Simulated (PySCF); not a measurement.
All values below come from PBE0-D3(BJ)/def2-TZVP in PySCF 2.14.0.

```python
import json, numpy as np
from pyscf import gto, dft
from fastk import lowrank_exchange
atoms = """
Si    -1.663513    -0.469973     0.146544
Si     0.621425    -0.069206     0.458817
C      1.443686     1.275904    -0.410128
Si     2.265592     0.163326    -1.455136
H     -2.459944     0.596836     0.813285
H     -1.957737    -0.454729    -1.310879
H     -2.063565    -1.784940     0.718644
H      1.079123    -0.466964     1.821957
H      1.409786     2.347701    -0.290862
H      1.325146    -1.137956    -0.492245
"""
def scf(charge, spin, dm0=None):
    mol = gto.M(atom=atoms, basis='def2-tzvp', ecp={}, charge=charge, spin=spin, verbose=4, max_memory=3780)
    mf = dft.KS(mol, xc='pbe0').density_fit(auxbasis="def2-universal-jkfit")
    mf.disp = 'd3bj'
    mf.grids.level = 3
    mf.conv_tol = 1e-8
    mf.max_cycle = 60
    mf.kernel(dm0)
    if not mf.converged:
        mf = mf.newton().run(mf.mo_coeff, mf.mo_occ).undo_soscf()
    return mf
mf = scf(0, 0)
lowrank_exchange(mf)  # same exchange matrices as the stock routine, built faster for response steps
e, occ = np.ravel(mf.mo_energy), np.ravel(mf.mo_occ)
ev = 27.211386245988
occupied, empty = np.sort(e[occ > 0]) * ev, np.sort(e[occ == 0]) * ev
print("highest occupied levels (eV):", np.round(occupied[-6:], 3))
print("lowest empty levels (eV):", np.round(empty[:6], 3))
res = dict(converged=bool(mf.converged), energy=mf.e_tot, dispersion=float(mf.get_dispersion()) if mf.do_disp() else 0.0, nlc=bool(mf.do_nlc()), nao=mf.mol.nao, cycles=mf.cycles,
           occupied=occupied[-8:].tolist(), empty=empty[:8].tolist(), dipole=mf.dip_moment().tolist(), s2=float(mf.spin_square()[0]),
           mulliken=mf.mulliken_pop(verbose=3)[1].tolist(), meta_lowdin=mf.mulliken_meta(verbose=3)[1].tolist())
mf.grids = dft.gen_grid.Grids(mf.mol).set(level=1).build()  # coarser grid for the response steps
for singlet, n in ((True, 6), (False, 3)):
    td = mf.TDA(); td.singlet = singlet; td.nstates = n; td.conv_tol = 1e-4; td.kernel(); td.analyze(verbose=3)
    res["singlets" if singlet else "triplets"] = dict(e=(td.e * ev).tolist(), converged=np.ravel(td.converged).tolist(), f=td.oscillator_strength().tolist() if singlet else None)
dm = mf.make_rdm1()
res["vertical"] = []
for charge, spin in [(1, 1)]:
    ion = scf(charge, spin, np.array([dm / 2, dm / 2]) if dm.ndim == 2 else dm.sum(0))
    res["vertical"].append(dict(charge=charge, spin=spin, energy=ion.e_tot, converged=bool(ion.converged), s2=float(ion.spin_square()[0]), homo=float(np.ravel(ion.mo_energy)[np.ravel(ion.mo_occ) > 0].max() * ev)))
json.dump(res, open("result.json", "w"))
```

Output (fastk is a local helper that only speeds up exchange builds; the second block of atomic charges is the meta-Löwdin one):

```
nuclear repulsion = 236.243328803642
number of shells = 74
number of NR pGTOs = 283
number of NR cGTOs = 178
basis = def2-tzvp
ecp = {}

******** <class 'pyscf.df.df_jk.DFRKS'> ********
method = DFRKS
initial guess = minao
damping factor = 0
level_shift factor = 0
DIIS = <class 'pyscf.scf.diis.CDIIS'>
diis_start_cycle = 1
diis_space = 8
diis_damp = 0
SCF conv_tol = 1e-08
SCF conv_tol_grad = None
SCF max_cycles = 60
direct_scf = False
XC library pyscf.dft.libxc version 7.1.2
    S. Lehtola, C. Steigemann, M. J. T. Oliveira, and M. A. L. Marques,  SoftwareX 7, 1–5 (2018)
XC functionals = pbe0
    C. Adamo and V. Barone,  J. Chem. Phys. 110, 6158 (1999)
    M. Ernzerhof and G. E. Scuseria,  J. Chem. Phys. 110, 5029 (1999)
radial grids:
    Treutler-Ahlrichs [JCP 102, 346 (1995); DOI:10.1063/1.469408] (M4) radial grids

becke partition: Becke, JCP 88, 2547 (1988); DOI:10.1063/1.454033
grids dens level: 3
symmetrized grids: False
small_rho_cutoff = 0
Initial guess from minao.
tot grids = 130512
******** <class 'pyscf.df.df.DF'> ********
auxbasis = def2-universal-jkfit
Calc dispersion correction with DFTD3.
Parameters: xc=pbe0, version=d3bj, atm=False
init E= -909.824337763136
  HOMO = -0.264739523116827  LUMO = -0.0910628661267058  gap/eV = 4.72598
cycle= 1 E= -909.669168129035  delta_E= 0.155  |g|= 0.54  |ddm|= 2.37
  HOMO = -0.180522850578165  LUMO = -0.0558834594616471  gap/eV = 3.39161
cycle= 2 E= -909.411426453277  delta_E= 0.258  |g|= 0.999  |ddm|=  1.1
  HOMO = -0.248419905544085  LUMO = -0.0516271222573839  gap/eV = 5.35500
cycle= 3 E= -909.743998420526  delta_E= -0.333  |g|= 0.105  |ddm|= 0.85
  HOMO = -0.245902414426348  LUMO = -0.0544931363970558  gap/eV = 5.20851
cycle= 4 E= -909.747418989497  delta_E= -0.00342  |g|= 0.0431  |ddm|= 0.134
  HOMO = -0.245021466457083  LUMO = -0.0518287878409863  gap/eV = 5.25704
cycle= 5 E= -909.74804015567  delta_E= -0.000621  |g|= 0.0102  |ddm|= 0.0518
  HOMO = -0.245635082312799  LUMO = -0.0520059895881293  gap/eV = 5.26892
cycle= 6 E= -909.748075802085  delta_E= -3.56e-05  |g|= 0.00207  |ddm|= 0.013
  HOMO = -0.245748114049356  LUMO = -0.0520559668163974  gap/eV = 5.27063
cycle= 7 E= -909.748077408427  delta_E= -1.61e-06  |g|= 0.000505  |ddm|= 0.00256
  HOMO = -0.245702403239934  LUMO = -0.0519952480127627  gap/eV = 5.27104
cycle= 8 E= -909.74807750596  delta_E= -9.75e-08  |g|= 0.00015  |ddm|= 0.000725
  HOMO = -0.245715583976441  LUMO = -0.0520121743588368  gap/eV = 5.27094
cycle= 9 E= -909.74807751358  delta_E= -7.62e-09  |g|= 2.69e-05  |ddm|= 0.000183
  HOMO = -0.2457155259628  LUMO = -0.0520103004314414  gap/eV = 5.27099
Extra cycle  E= -909.748077513608  delta_E= -2.82e-11  |g|= 3.18e-05  |ddm|= 5.36e-05
converged SCF energy = -909.748077513608
highest occupied levels (eV): [-10.245  -9.9    -9.651  -8.835  -7.127  -6.686]
lowest empty levels (eV): [-1.415 -1.359 -0.184  0.273  1.008  1.08 ]
Calc dispersion correction with DFTD3.
Parameters: xc=pbe0, version=d3bj, atm=False
Dipole moment(X, Y, Z, Debye): -0.32278,  0.06563,  0.30826
 ** Mulliken atomic charges  **
charge of    0Si =      0.02693
charge of    1Si =      0.12995
charge of    2C =     -0.37750
charge of    3Si =      0.06032
charge of    4H =     -0.00828
charge of    5H =     -0.00412
charge of    6H =     -0.00922
charge of    7H =     -0.01282
charge of    8H =      0.15041
charge of    9H =      0.04434
 ** Mulliken atomic charges  **
charge of    0Si =      0.19127
charge of    1Si =      0.45144
charge of    2C =     -0.70167
charge of    3Si =      0.26230
charge of    4H =     -0.06624
charge of    5H =     -0.06564
charge of    6H =     -0.07017
charge of    7H =     -0.09780
charge of    8H =      0.15457
charge of    9H =     -0.05806
tot grids = 39248

******** <class 'pyscf.tdscf.rks.TDA'> for <class 'pyscf.df.df_jk.DFRKS'> ********
nstates = 6 singlet
deg_eia_thresh = 1.000e-03
wfnsym = None
conv_tol = 0.0001
eigh lindep = 1e-12
eigh level_shift = 0
eigh max_cycle = 100

Excitation energies (eV)
[3.8861489  4.55752115 4.64370681 4.83433987 5.26422335 5.77436589]

** Singlet excitation energies and oscillator strengths **
Excited State   1:      3.88615 eV    319.04 nm  f=0.0117
Excited State   2:      4.55752 eV    272.04 nm  f=0.0436
Excited State   3:      4.64371 eV    266.99 nm  f=0.0674
Excited State   4:      4.83434 eV    256.47 nm  f=0.0321
Excited State   5:      5.26422 eV    235.52 nm  f=0.0231
Excited State   6:      5.77437 eV    214.71 nm  f=0.0052

******** <class 'pyscf.tdscf.rks.TDA'> for <class 'pyscf.df.df_jk.DFRKS'> ********
nstates = 3 triplet
deg_eia_thresh = 1.000e-03
wfnsym = None
conv_tol = 0.0001
eigh lindep = 1e-12
eigh level_shift = 0
eigh max_cycle = 100

Excitation energies (eV)
[2.928175   3.35531869 3.48525352]

** Triplet excitation energies and oscillator strengths **
Excited State   1:      2.92818 eV    423.42 nm  f=0.0000
Excited State   2:      3.35532 eV    369.52 nm  f=0.0000
Excited State   3:      3.48525 eV    355.74 nm  f=0.0000

nuclear repulsion = 236.243328803642
number of shells = 74
number of NR pGTOs = 283
number of NR cGTOs = 178
basis = def2-tzvp
ecp = {}

******** <class 'pyscf.df.df_jk.DFUKS'> ********
method = DFUKS
initial guess = minao
damping factor = 0
level_shift factor = 0
DIIS = <class 'pyscf.scf.diis.CDIIS'>
diis_start_cycle = 1
diis_space = 8
diis_damp = 0
SCF conv_tol = 1e-08
SCF conv_tol_grad = None
SCF max_cycles = 60
direct_scf = False
number electrons alpha = 27  beta = 26
XC library pyscf.dft.libxc version 7.1.2
    S. Lehtola, C. Steigemann, M. J. T. Oliveira, and M. A. L. Marques,  SoftwareX 7, 1–5 (2018)
XC functionals = pbe0
    C. Adamo and V. Barone,  J. Chem. Phys. 110, 6158 (1999)
    M. Ernzerhof and G. E. Scuseria,  J. Chem. Phys. 110, 5029 (1999)
radial grids:
    Treutler-Ahlrichs [JCP 102, 346 (1995); DOI:10.1063/1.469408] (M4) radial grids

becke partition: Becke, JCP 88, 2547 (1988); DOI:10.1063/1.454033
grids dens level: 3
symmetrized grids: False
small_rho_cutoff = 0
tot grids = 130512
******** <class 'pyscf.df.df.DF'> ********
auxbasis = def2-universal-jkfit
Calc dispersion correction with DFTD3.
Parameters: xc=pbe0, version=d3bj, atm=False
init E= -909.748077513608
  alpha nocc = 27  HOMO = -0.24571167125488  LUMO = -0.0520125659799507
  beta  nocc = 26  HOMO = -0.261928850539384  LUMO = -0.24571167125488

WARN: HOMO -0.24571167125488 >= LUMO -0.24571167125488

cycle= 1 E= -909.397751500646  delta_E= 0.35  |g|= 0.216  |ddm|= 0.417
  alpha nocc = 27  HOMO = -0.510951131958396  LUMO = -0.287851633326152
  beta  nocc = 26  HOMO = -0.507152460600125  LUMO = -0.451245495901382
  HOMO = -0.5071524606  LUMO = -0.451245495901  gap/eV = 1.52131
cycle= 2 E= -909.351737467752  delta_E= 0.046  |g|= 0.374  |ddm|= 0.557
  alpha nocc = 27  HOMO = -0.480083058095667  LUMO = -0.252523615076202
  beta  nocc = 26  HOMO = -0.475104277922739  LUMO = -0.393827358009048
  HOMO = -0.475104277923  LUMO = -0.393827358009  gap/eV = 2.21166
cycle= 3 E= -909.4365553637  delta_E= -0.0848  |g|= 0.0506  |ddm|= 0.274
  alpha nocc = 27  HOMO = -0.471594157558897  LUMO = -0.240482631392177
  beta  nocc = 26  HOMO = -0.467082053674808  LUMO = -0.378349808901255
  HOMO = -0.467082053675  LUMO = -0.378349808901  gap/eV = 2.41453
cycle= 4 E= -909.438171546919  delta_E= -0.00162  |g|= 0.0219  |ddm|= 0.0723
  alpha nocc = 27  HOMO = -0.468913220770861  LUMO = -0.239294026359251
  beta  nocc = 26  HOMO = -0.464686148478336  LUMO = -0.374055068249032
  HOMO = -0.464686148478  LUMO = -0.374055068249  gap/eV = 2.46620
cycle= 5 E= -909.43859765165  delta_E= -0.000426  |g|= 0.008  |ddm|= 0.0281
  alpha nocc = 27  HOMO = -0.470198651662611  LUMO = -0.240379388500533
  beta  nocc = 26  HOMO = -0.466096153717622  LUMO = -0.37339365528517
  HOMO = -0.466096153718  LUMO = -0.373393655285  gap/eV = 2.52256
cycle= 6 E= -909.438664746439  delta_E= -6.71e-05  |g|= 0.0031  |ddm|= 0.0127
  alpha nocc = 27  HOMO = -0.470377542127213  LUMO = -0.24054602647969
  beta  nocc = 26  HOMO = -0.466276686945616  LUMO = -0.373203167386933
  HOMO = -0.466276686946  LUMO = -0.373203167387  gap/eV = 2.53266
cycle= 7 E= -909.438683836334  delta_E= -1.91e-05  |g|= 0.00142  |ddm|= 0.00661
  alpha nocc = 27  HOMO = -0.47073730249044  LUMO = -0.240817036906556
  beta  nocc = 26  HOMO = -0.466595488255408  LUMO = -0.373174826621565
  HOMO = -0.466595488255  LUMO = -0.373174826622  gap/eV = 2.54211
cycle= 8 E= -909.438687207377  delta_E= -3.37e-06  |g|= 0.000543  |ddm|= 0.00306
  alpha nocc = 27  HOMO = -0.470758324437052  LUMO = -0.240798471892484
  beta  nocc = 26  HOMO = -0.466582837876441  LUMO = -0.373153884313595
  HOMO = -0.466582837876  LUMO = -0.373153884314  gap/eV = 2.54233
cycle= 9 E= -909.438687962239  delta_E= -7.55e-07  |g|= 0.000232  |ddm|= 0.00146
  alpha nocc = 27  HOMO = -0.470782927585792  LUMO = -0.240802439262938
  beta  nocc = 26  HOMO = -0.466585479016718  LUMO = -0.373146630956658
  HOMO = -0.466585479017  LUMO = -0.373146630957  gap/eV = 2.54260
cycle= 10 E= -909.438688256446  delta_E= -2.94e-07  |g|= 0.000131  |ddm|= 0.00114
  alpha nocc = 27  HOMO = -0.470805846023309  LUMO = -0.240813677053594
  beta  nocc = 26  HOMO = -0.466603023444041  LUMO = -0.373156005961082
  HOMO = -0.466603023444  LUMO = -0.373156005961  gap/eV = 2.54282
cycle= 11 E= -909.438688401819  delta_E= -1.45e-07  |g|= 9.86e-05  |ddm|= 0.000817
  alpha nocc = 27  HOMO = -0.470802675920134  LUMO = -0.240806805716558
  beta  nocc = 26  HOMO = -0.466598996386608  LUMO = -0.373146483199097
  HOMO = -0.466598996387  LUMO = -0.373146483199  gap/eV = 2.54297
cycle= 12 E= -909.438688537352  delta_E= -1.36e-07  |g|= 7.22e-05  |ddm|= 0.000995
  alpha nocc = 27  HOMO = -0.470804334161693  LUMO = -0.240810946712722
  beta  nocc = 26  HOMO = -0.466602608314087  LUMO = -0.373149743220594
  HOMO = -0.466602608314  LUMO = -0.373149743221  gap/eV = 2.54298
cycle= 13 E= -909.43868863208  delta_E= -9.47e-08  |g|= 5.27e-05  |ddm|= 0.00101
  alpha nocc = 27  HOMO = -0.470809354692132  LUMO = -0.240812326553296
  beta  nocc = 26  HOMO = -0.466607625772642  LUMO = -0.373147695621533
  HOMO = -0.466607625773  LUMO = -0.373147695622  gap/eV = 2.54317
cycle= 14 E= -909.438688676931  delta_E= -4.49e-08  |g|= 3.59e-05  |ddm|= 0.000779
  alpha nocc = 27  HOMO = -0.470806995903694  LUMO = -0.240812631232317
  beta  nocc = 26  HOMO = -0.466605572535837  LUMO = -0.373144718824918
  HOMO = -0.466605572536  LUMO = -0.373144718825  gap/eV = 2.54320
cycle= 15 E= -909.438688693676  delta_E= -1.67e-08  |g|= 1.93e-05  |ddm|= 0.000482
  alpha nocc = 27  HOMO = -0.470808883574003  LUMO = -0.240813994155233
  beta  nocc = 26  HOMO = -0.466606260870751  LUMO = -0.373146653581589
  HOMO = -0.466606260871  LUMO = -0.373146653582  gap/eV = 2.54317
cycle= 16 E= -909.438688699464  delta_E= -5.79e-09  |g|= 9.72e-06  |ddm|= 0.000343
  alpha nocc = 27  HOMO = -0.470808157715285  LUMO = -0.240813799284028
  beta  nocc = 26  HOMO = -0.466605184778828  LUMO = -0.373145443847267
  HOMO = -0.466605184779  LUMO = -0.373145443847  gap/eV = 2.54317
Extra cycle  E= -909.438688699754  delta_E= -2.91e-10  |g|= 1.05e-05  |ddm|= 3.02e-05
converged SCF energy = -909.438688699754  <S^2> = 0.75806786  2S+1 = 2.0080517
```

Cost: around 2.8 core-minutes (rough).
